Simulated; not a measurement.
Results of a calculation; reference values are marked as such.
How relativity changes the ionisation of the protactinium ion Pa2+ ([Rn] 5f2 6d1) to Pa3+ ([Rn] 5f2). Spin-unpolarised spherical Kohn-Sham, LDA (Slater exchange, Perdew-Wang correlation), point nucleus unless stated (finite: rms radius 5.6995 fm), a radial shooting solver on a logarithmic mesh with Libxc functionals. A level marked "c x" has the speed of light scaled by that factor and shares open shells by 2j + 1; other Dirac levels either fill j = l - 1/2 first or share by 2j + 1.

level                               E(Pa2+) (hartree)  E(Pa3+) (hartree)  IE (eV)   HOMO  <r> HOMO (bohr)
non-rel.                                  -25000.6617        -24999.9618   19.044     6d            2.690
scalar-rel.                               -27191.5651        -27190.9004   18.087     6d            2.794
scalar-rel., finite nucleus               -27176.3039        -27175.6392   18.088     6d            2.794
Dirac, 2j+1 shares                        -27287.5239        -27286.8603   18.059  6d5/2            2.844
Dirac, low j first                        -27287.5685        -27286.8919   18.409  6d3/2            2.750
Dirac, 2j+1 shares, finite nucleus        -27271.9746        -27271.3109   18.061  6d5/2            2.844
Dirac, c x 0.85                           -28626.3345        -28625.6814   17.774  5f7/2            1.699
Dirac, c x 100                            -25000.8402        -25000.1403   19.044  6d5/2            2.690

NIST Atomic Spectra Database: 18.6 eV (semi-empirical). The relativistic part of the total energy of Pa2+ is -2271 hartree (Dirac, 2j+1 shares, finite nucleus), 9.1 % of the non-relativistic value. Spin polarisation and multiplet splitting of open shells are left out at every level.

Beside tabulated values, note that relativity, absent from the non-relativistic runs, is large for the heavy elements, and spin-unpolarised runs miss the spin-polarisation part of the exchange energy of open shells, and scalar-relativistic runs lack spin-orbit coupling.

Time and hardware: 16 timed runs behind this needed 0.14 to 0.27 s of wall time each (median 0.22 s), on one thread (processor not recorded).
